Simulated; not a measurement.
The numbers below are computed, except where a source is named.
I4+, 49 electrons, occupied as [Kr] 4d9.5 5s2 5p1 6p0.5 (fractional occupations, a model configuration).

Level of theory: scalar-relativistic Kohn-Sham, PBE, spin-unpolarised, spherical densities, finite nucleus; Fermi nuclear charge, rms radius 4.75 fm (a radial shooting solver on a logarithmic mesh with Libxc functionals).

Energy parts (eV):
total: -193502.426
kinetic: 203108.106
electron-nucleus: -465647.943
Hartree: 73914.380
exchange-correlation: -4876.969

Orbitals (lengths in bohr, moments of r in powers of bohr; r(90%) holds 90 % of the orbital's charge):
orbital  occ.  eigenvalue (eV)  r(90%)   <1/r>
1s          2        -33036.98  0.0490   56.83
2s          2        -5150.308   0.181   13.02
2p          6        -4628.369   0.167   12.46
3s          2        -1082.309   0.461   4.669
3p          6        -913.1429   0.468   4.439
3d         10        -659.8225   0.453   4.201
4s          2        -232.9232    1.06   1.893
4p          6        -179.6555    1.15   1.737
4d        9.5        -101.6471    1.37   1.466
5s          2         -61.1727    2.49  0.7512
5p          1         -47.8017    2.84  0.6566
6p        0.5         -22.0202    5.61  0.3263

The highest occupied level is 6p at -22.020 eV. Summed over all electrons, <r^2> = 36.65 bohr^2, which gives a Langevin (diamagnetic) susceptibility term of -29 x 10^-6 cm^3/mol. The density falls to 0.001 e/bohr^3 at r = 4.07 bohr.

Run time: the run behind this took 0.16 s (wall time) on one thread (processor not recorded).
